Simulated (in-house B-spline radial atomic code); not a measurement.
Radial electron density of Bk, [Rn] 5f9 7s2. Computed with a B-spline radial code for spherical atoms: scalar-relativistic (X2C) BLYP, spin-polarised, spherical fractional occupations, Fermi nucleus of rms radius 5.81532 fm.

One-electron X2C: radii and densities carry no picture-change correction, so inner-shell <1/r> comes out high (for 1s by about 2 % at Z = 33, 5 % at 54, 10 % at 75, 30 % at 118) and <r> low.

Columns: r (bohr), 4πr²n(r) (electrons per bohr), bar.

```
0.000206    8.875 ##
0.000261     11.8 ###
0.000331    15.55 ####
 0.00042    20.32 #####
0.000532     26.3 ######
0.000674    33.77 ########
0.000855    43.05 ##########
 0.00108     54.1 ############
 0.00137    67.43 ###############
 0.00174    82.86 ###################
 0.00221    99.87 #######################
  0.0028    117.3 ###########################
 0.00354    133.6 ##############################
 0.00449    146.8 #################################
 0.00569    154.2 ###################################
 0.00722    153.8 ###################################
 0.00915    145.5 #################################
  0.0116    133.1 ##############################
  0.0147    124.2 ############################
  0.0186    128.3 #############################
  0.0236    149.6 ##################################
  0.0299    178.7 ########################################
  0.0379    194.1 ############################################
  0.0481    181.1 #########################################
  0.0609    156.4 ###################################
  0.0772    156.5 ###################################
  0.0978    182.1 #########################################
   0.124    181.1 #########################################
   0.157    138.6 ###############################
   0.199    118.5 ###########################
   0.253    137.1 ###############################
    0.32    122.4 ############################
   0.406    72.74 ################
   0.514    48.72 ###########
   0.652    45.41 ##########
   0.826    34.63 ########
    1.05    22.11 #####
    1.33    14.64 ###
    1.68    8.879 ##
    2.13    4.255 #
     2.7    1.837 
    3.42   0.9508 
    4.34   0.5434 
     5.5   0.2494 
    6.97  0.07618 
    8.84  0.01387 
    11.2 0.001398 
    14.2 6.822e-05
```

On this grid the curve has 4 maxima, near 0.00569, 0.0379, 0.0978, 0.253 bohr.

The 7s down radial function P(r) = rR(r), positive near the nucleus:

```
r (bohr)          P
0.000206    0.01358
0.000331    0.01794
0.000532    0.02326
0.000855    0.02958
 0.00137     0.0366
 0.00221    0.04352
 0.00354     0.0479
 0.00569    0.04553
 0.00915    0.02995
  0.0147  -0.003544
  0.0236   -0.04577
  0.0379   -0.05704
  0.0609   0.009238
  0.0978    0.08273
   0.157    -0.0176
   0.253    -0.1041
   0.406     0.1184
   0.652    0.04042
    1.05    -0.2538
    1.68     0.0473
     2.7     0.5009
    4.34     0.4953
    6.97     0.1991
    11.2    0.02787
```

Time and hardware: the calculation behind this took 0.37 s (wall time) on one thread (processor not recorded).
